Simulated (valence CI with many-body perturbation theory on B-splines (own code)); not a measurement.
Level structure of Rn³⁵⁺

Computed by configuration interaction combined with many-body perturbation theory (CI+MBPT): five valence electrons over a frozen Dirac-Fock core [Kr] 4d10, a basis of 7 s, 7 p, 7 d, 7 f, 4 g, 2 h functions for each j, with the one-electron correlation potential Σ1 (screened to all orders), the two-electron term Σ2, the three-electron term Σ3, Breit, model QED; selected single and double excitations, second order for the rest, scaled by the run's own slope (own B-spline code, finite nucleus).

No measured spectrum was set against this ion. As an estimate, large intervals hold to a few tenths of a per cent, small ones and those within an open d or f shell to about a per cent. Among the levels kept, up to 960 cm⁻¹ of a level comes from second order outside the variational space, and about a tenth of that is noise between levels of different J, which matters for small intervals. Only levels of the ground parity were solved; by the run's estimate the other parity begins above the list, which can be wrong where configurations are misplaced.

Levels 91 to 135 of 194, with energies above the lowest level, (4f5/2^5) J=5/2. "Leading %" is the weight of the configuration and term that name the level; weights of strongly mixed levels are sums over their largest components and can fall short. In the jj column 3d3/2^4 stands for four electrons in 3d with j = 3/2. Lifetimes count E1, E2, E3, M1 and M2 decay at the calculated energies, and are blank where another channel may lead or the interval is too uncertain; long ones can be off by a factor of two.

| No. | Configuration | Term | J | E (cm⁻¹) | Leading % | Leading jj | Lifetime |
| --- | --- | --- | --- | --- | --- | --- | --- |
| 91 | 4f5 | 2F° | 7/2 | 272380 | 42 | 4f5/2^2 4f7/2^3 (75 %) | 136 μs |
| 92 | 4f5 | 4K° | 13/2 | 275530 | 33 | 4f5/2^2 4f7/2^3 (72 %) | 113 μs |
| 93 | 4f5 | 2I° | 11/2 | 277840 | 38 | 4f5/2^2 4f7/2^3 (67 %) | 173 μs |
| 94 | 4f5 | 4K° | 15/2 | 280630 | 37 | 4f5/2^2 4f7/2^3 (52 %) | 62.6 μs |
| 95 | 4f5 | 2H° | 11/2 | 280800 | 33 | 4f5/2^2 4f7/2^3 (56 %) | 96.5 μs |
| 96 | 4f5 | 2L° | 17/2 | 282160 | 90 | 4f5/2^2 4f7/2^3 (80 %) | 216 μs |
| 97 | 4f5 | 4H° | 9/2 | 283540 | 42 | 4f5/2^3 4f7/2^2 (60 %) | 133 μs |
| 98 | 4f5 | 2F° | 5/2 | 284580 | 23 | 4f5/2^2 4f7/2^3 (56 %) | 90.4 μs |
| 99 | 4f5 | 2F° | 5/2 | 286440 | 39 | 4f5/2^2 4f7/2^3 (75 %) | 148 μs |
| 100 | 4f5 | 4I° | 9/2 | 287700 | 28 | 4f5/2^3 4f7/2^2 (42 %) | 68.0 μs |
| 101 | 4f5 | 4D° | 1/2 | 287920 | 64 | 4f5/2^2 4f7/2^3 (50 %) | 94.6 μs |
| 102 | 4f5 | 4I° | 13/2 | 288320 | 26 | 4f5/2 4f7/2^4 (63 %) | 41.2 μs |
| 103 | 4f5 | 2I° | 13/2 | 292590 | 57 | 4f5/2^2 4f7/2^3 (54 %) | 180 μs |
| 104 | 4f5 | 4F° | 3/2 | 294330 | 24 | 4f5/2^2 4f7/2^3 (54 %) | 111 μs |
| 105 | 4f5 | 4D° | 7/2 | 295810 | 32 | 4f5/2^2 4f7/2^3 (60 %) | 102 μs |
| 106 | 4f5 | 2H° | 9/2 | 295990 | 51 | 4f5/2^2 4f7/2^3 (75 %) | 87.5 μs |
| 107 | 4f5 | 2I° | 11/2 | 296290 | 38 | 4f5/2^2 4f7/2^3 (50 %) |  |
| 108 | 4f5 | 4D° | 5/2 | 298780 | 29 | 4f5/2^3 4f7/2^2 (53 %) | 96.9 μs |
| 109 | 4f5 | 4K° | 17/2 | 299980 | 37 | 4f5/2 4f7/2^4 (83 %) | 75.0 μs |
| 110 | 4f5 | 4P° | 1/2 | 300450 | 43 | 4f5/2 4f7/2^4 (51 %) | 65.9 μs |
| 111 | 4f5 | 4G° | 11/2 | 303370 | 22 | 4f5/2^2 4f7/2^3 (43 %) |  |
| 112 | 4f5 | 2G° | 7/2 | 304910 | 22 | 4f5/2 4f7/2^4 (41 %) | 59.9 μs |
| 113 | 4f5 | 2F° | 7/2 | 305770 | 26 | 4f5/2^2 4f7/2^3 (52 %) | 80.3 μs |
| 114 | 4f5 | 2K° | 15/2 | 306660 | 74 | 4f5/2^2 4f7/2^3 (73 %) | 114 μs |
| 115 | 4f5 | 4F° | 9/2 | 309900 | 22 | 4f5/2 4f7/2^4 (51 %) | 48.6 μs |
| 116 | 4f5 | 4H° | 13/2 | 310490 | 33 | 4f5/2^2 4f7/2^3 (76 %) | 63.9 μs |
| 117 | 4f5 | 4H° | 7/2 | 310580 | 27 | 4f5/2 4f7/2^4 (42 %) | 49.5 μs |
| 118 | 4f5 | 2M° | 19/2 | 310710 | 53 | 4f5/2 4f7/2^4 (95 %) | 78.4 μs |
| 119 | 4f5 | 2N° | 21/2 | 313820 | 55 | 4f5/2 4f7/2^4 (93 %) | 73.4 μs |
| 120 | 4f5 | 2G° | 9/2 | 313930 | 31 | 4f5/2^3 4f7/2^2 (53 %) | 161 μs |
| 121 | 4f5 | 4F° | 5/2 | 314590 | 31 | 4f5/2 4f7/2^4 (67 %) | 48.5 μs |
| 122 | 4f5 | 2D° | 3/2 | 315980 | 39 | 4f5/2^2 4f7/2^3 (64 %) | 176 μs |
| 123 | 4f5 | 2M° | 17/2 | 317810 | 57 | 4f5/2^2 4f7/2^3 (80 %) | 143 μs |
| 124 | 4f5 | 2F° | 7/2 | 323420 | 45 | 4f5/2^2 4f7/2^3 (48 %) | 112 μs |
| 125 | 4f5 | 2H° | 11/2 | 323490 | 30 | 4f5/2 4f7/2^4 (46 %) |  |
| 126 | 4f5 | 2P° | 1/2 | 324960 | 67 | 4f5/2^2 4f7/2^3 (66 %) | 70.3 μs |
| 127 | 4f5 | 2G° | 9/2 | 325270 | 41 | 4f5/2^2 4f7/2^3 (51 %) | 72.5 μs |
| 128 | 4f5 | 2I° | 13/2 | 327650 | 46 | 4f5/2^2 4f7/2^3 (66 %) | 161 μs |
| 129 | 4f5 | 2M° | 19/2 | 329540 | 98 | 4f5/2^2 4f7/2^3 (95 %) | 238 μs |
| 130 | 4f5 | 2F° | 5/2 | 330720 | 41 | 4f5/2 4f7/2^4 (44 %) | 47.3 μs |
| 131 | 4f5 | 2H° | 11/2 | 333130 | 42 | 4f5/2^2 4f7/2^3 (63 %) |  |
| 132 | 4f5 | 2K° | 15/2 | 333810 | 70 | 4f5/2^2 4f7/2^3 (54 %) | 143 μs |
| 133 | 4f5 | 2I° | 13/2 | 334080 | 49 | 4f5/2 4f7/2^4 (73 %) |  |
| 134 | 4f5 | 4F° | 9/2 | 334350 | 51 | 4f5/2^2 4f7/2^3 (78 %) | 85.0 μs |
| 135 | 4f5 | 4F° | 3/2 | 335180 | 46 | 4f5/2^2 4f7/2^3 (86 %) | 60.6 μs |

Where two levels of one J and parity lie close, their mixing, g and order are uncertain.

Timing: the calculation behind this took 6.7 min (wall time) on one thread of Intel Xeon at 2.3 GHz. The host was shared, so the time is rough.
